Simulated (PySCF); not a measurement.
NMR parameters of Ti(OH)(NMe2)3

Ti(OH)(NMe2)3, C6H19N3OTi, point group C1.

Geometry (Å), atoms numbered from 1 in this order:
```xyz
30

Ti   -0.0255    0.0221    0.7037
O    -0.0578    0.0344    2.5188
H    -0.3852   -0.5587    3.1980
N     1.7421   -0.0671    0.0385
C     2.7631    0.6465    0.7593
C     2.2211   -0.7792   -1.1112
H     3.5764   -0.0250    1.1037
H     2.3402    1.1284    1.6560
H     3.2330    1.4384    0.1413
H     1.3967   -1.3218   -1.5972
H     2.6669   -0.0981   -1.8653
H     3.0069   -1.5169   -0.8464
N    -0.8425    1.5672   -0.0035
C    -1.9683    2.1332    0.6915
C    -0.4128    2.3279   -1.1430
H    -1.7751    3.1776    1.0107
H    -2.1951    1.5517    1.5990
H    -2.8810    2.1486    0.0616
H     0.4665    1.8586   -1.6078
H    -1.2077    2.4012   -1.9132
H    -0.1374    3.3668   -0.8679
N    -0.9569   -1.4387   -0.0329
C    -0.5091   -2.7228    0.4377
C    -2.0420   -1.4932   -0.9687
H    -1.3096   -3.2845    0.9612
H     0.3280   -2.6058    1.1486
H    -0.1418   -3.3652   -0.3885
H    -2.3243   -0.4772   -1.2791
H    -1.7726   -2.0663   -1.8796
H    -2.9396   -1.9829   -0.5384
```

GIAO calculations in PySCF on the PBE0-D3(BJ)/def2-SVP structure: isolated species, non-relativistic, equivalent atoms averaged; basis pcSseg-1 (pcSseg-2 on Ti).

Problem. Give the isotropic shieldings (ppm) with B3LYP, PBE, PBE0.

Solution. 
| atoms | environment | B3LYP | PBE | PBE0 |
| --- | --- | --- | --- | --- |
| Ti1 | Ti bonded to 3 N, O | -550 | -594 | -498 |
| O2 | oxygen bonded to Ti, H | 53.1 | 48.0 | 60.8 |
| N4/N13/N22 | nitrogen bonded to 2 C, Ti | 11.1 | 22.5 | 24.5 |
| C5/C6/C14/C15/C23/C24 | carbon bonded to N, 3 H | 133.9 | 133.8 | 139.9 |
| H3 | hydrogen on an oxygen bonded to Ti | 26.14 | 25.64 | 26.13 |
| H7/H8/H9/H10/H11/H12/H16/H17/H18/H19/H20/H21/H25/H26/H27/H28/H29/H30 | hydrogen on a carbon bonded to N | 28.34 | 28.08 | 28.26 |
| HOMO–LUMO gap (eV) | – | 5.06 | 3.33 | 5.52 |

Problem. And the chemical shifts, against references computed in the same way?

Solution. 
```json
{"atoms": "Ti1", "nucleus, reference": "49Ti, TiCl4", "B3LYP": "-452", "PBE": "-394", "PBE0": "-442"}
{"atoms": "O2", "nucleus, reference": "17O, H2O", "B3LYP": "280.9", "PBE": "286.6", "PBE0": "273.8"}
{"atoms": "N4/N13/N22", "nucleus, reference": "15N, NH3", "B3LYP": "252.5", "PBE": "242.6", "PBE0": "241.1"}
{"atoms": "C5/C6/C14/C15/C23/C24", "nucleus, reference": "13C, TMS", "B3LYP": "45.4", "PBE": "46.2", "PBE0": "44.5"}
{"atoms": "H3", "nucleus, reference": "1H, TMS", "B3LYP": "5.24", "PBE": "5.55", "PBE0": "5.14"}
{"atoms": "H7/H8/H9/H10/H11/H12/H16/H17/H18/H19/H20/H21/H25/H26/H27/H28/H29/H30", "nucleus, reference": "1H, TMS", "B3LYP": "3.04", "PBE": "3.12", "PBE0": "3.01"}
```

Problem. Which part of the shielding of Ti1 depends on the functional?

Solution. Diamagnetic: B3LYP 1617, PBE 1619, PBE0 1617 ppm; paramagnetic: B3LYP -2167, PBE -2213, PBE0 -2115 ppm. The diamagnetic part, set mainly by inner electrons, hardly moves; the paramagnetic part goes with low-lying magnetically allowed excitations and carries the spread.

The averaged N atoms aren't alike in the static structure (σ from 2 to 18 ppm); the average presumes fast exchange among these sites. Unscaled 17O shifts of doubly bonded oxygen tend to come out too high, by tens of ppm or more. Experimental scales use liquid or dissolved standards, which lie at an offset from isolated NH3 (liquid NH3: subtract about 20 ppm) and H2O (liquid H2O: subtract about 36 ppm). Unscaled 15N shifts of sp2 nitrogen often come out too high even then, by a few to some tens of ppm.

Wall time of the runs with 30 atoms in the input: B3LYP/pcSseg-1 Ti:pcSseg-2 NMR shielding, 3.7 min; PBE/pcSseg-1 Ti:pcSseg-2 NMR shielding, 4.7 min; PBE0/pcSseg-1 Ti:pcSseg-2 NMR shielding, 5.2 min. They ran on 2 threads of Intel Xeon at 2.5 GHz. Each time covers all that its run computed. The hosts were shared, so the times are rough.
